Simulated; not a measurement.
Species: Ac IV. Configuration: [Rn].

Method: scalar-relativistic Kohn-Sham, PBEsol, spin-polarised, spherical densities, finite nucleus; Fermi nuclear charge, rms radius 5.6697 fm; computed with a radial shooting solver on a logarithmic mesh with Libxc functionals.

Energy parts (hartree):
| part | energy |
|---|---|
| total | -25683.7855 |
| kinetic | 29778.7013 |
| electron-nucleus | -64588.5308 |
| Hartree | 9563.7131 |
| exchange-correlation | -437.6691 |

Orbitals (lengths in bohr, moments of r in powers of bohr; <r^-3> diverges for s and p1/2; r(max) is where P^2 peaks):
orbital,occ.,eigenvalue (hartree),r(max),<r^-3>
1s,2,-3931.323,0.008621,-
2s,2,-726.5247,0.05082,-
2p,6,-610.7101,0.04303,41290
3s,2,-181.7874,0.1436,-
3p,6,-149.3348,0.1455,9884
3d,10,-119.6233,0.1188,1131
4s,2,-45.76116,0.3205,-
4p,6,-35.13973,0.3409,2550
4d,10,-23.92984,0.3446,263.8
4f,14,-11.86662,0.3019,57.69
5s,2,-10.45252,0.6739,-
5p,6,-7.24171,0.7484,572.7
5d,10,-3.74982,0.8568,46.69
6s,2,-2.28598,1.459,-
6p,6,-1.51757,1.736,94.14

The highest occupied level is 6p at -41.295 eV. Summed over all electrons, <r^2> = 51.98 bohr^2, which gives a Langevin (diamagnetic) susceptibility term of -41.2 x 10^-6 cm^3/mol. The density falls to 0.001 e/bohr^3 at r = 3.68 bohr. The electron density at the nucleus is 5.302e+06 e/bohr^3 (large components only). For comparison, the ionisation energy in NIST's Atomic Spectra Database is 45 eV (semi-empirical). In exact Kohn-Sham theory the highest level is minus the ionisation energy, but local and semilocal functionals leave it too shallow, through self-interaction and a potential that decays too fast; potentials with the right tail come closer.

Beside tabulated values, note that scalar-relativistic runs lack spin-orbit coupling.

The calculation behind this took 0.38 s of wall time on one thread (processor not recorded).
